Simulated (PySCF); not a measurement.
C3H4BrN.
Numbering: `[CH2:1]=[N:2]/[CH:3]=[CH:4]\[Br:5]` (hydrogens: H6, H7 on C1; H8 on C3; H9 on C4)

Method: PySCF, PBE0-D3(BJ)/def2-SVP geometry optimisation, gas phase; density fitting, grid level 1; the optimiser is geomeTRIC in internal coordinates, started from a GFN2-xTB structure with every atom displaced at random (about 0.01 Å).

Step 0: E = -74685.4063 eV
```
atom  x, y, z in Å  |  force x, y, z in eV/Å
C1     -1.7535    0.2837   -0.0034   -2.693   1.282   0.106
N2     -0.5521    0.5586    0.1248    1.876   0.563   0.233
C3      0.3783   -0.4078   -0.1064    3.258   0.828   0.430
C4      1.7315   -0.1443    0.0392   -3.589   0.772   0.053
Br5     2.3314    1.5333    0.5431    0.288   0.164   0.060
H6     -2.4859    1.1057    0.1785    0.157  -0.506  -0.072
H7     -2.1612   -0.6702   -0.3029   -0.239  -0.964  -0.248
H8      0.1000   -1.4036   -0.4022   -0.344  -0.887  -0.260
H9      2.4693   -0.8727   -0.1045    1.286  -1.253  -0.303
```

Problem. Estimate the geometry and energy of step 1. (The exact step hangs on the optimiser's Hessian estimate; all steps are aligned on step 0, rigid shifts and turns removed.)

Solution. E = -74685.5807 eV, largest force 0.592 eV/Å
```
atom  x, y, z in Å  |  force x, y, z in eV/Å
C1     -1.7967    0.2943    0.0005    0.220  -0.235  -0.134
N2     -0.5697    0.6312    0.0321   -0.201   0.181  -0.002
C3      0.4024   -0.3259   -0.1695   -0.045  -0.362   0.350
C4      1.7087   -0.1284    0.0775    0.374  -0.246  -0.387
Br5     2.4767    1.4974    0.5756   -0.114  -0.017   0.062
H6     -2.5781    1.0451    0.1669    0.027   0.088   0.017
H7     -2.1380   -0.7467   -0.1928    0.055   0.102   0.022
H8      0.0974   -1.3529   -0.4620    0.079   0.206   0.002
H9      2.4551   -0.9312   -0.0620   -0.397   0.284   0.069
```

The energy changes by -0.1744 eV. The first-order estimate −F·Δx gives -0.4412 eV and the mean of the old and new forces, exact on a quadratic surface, -0.1707 eV. The step makes an angle of 78° with the force vector and moves no atom by more than 0.153 Å.

What follows is the cost of the whole optimisation. Time: 37 s wall; peak memory 0.44 GiB. Hardware: an Arm Neoverse V1 with one thread, on a shared host.
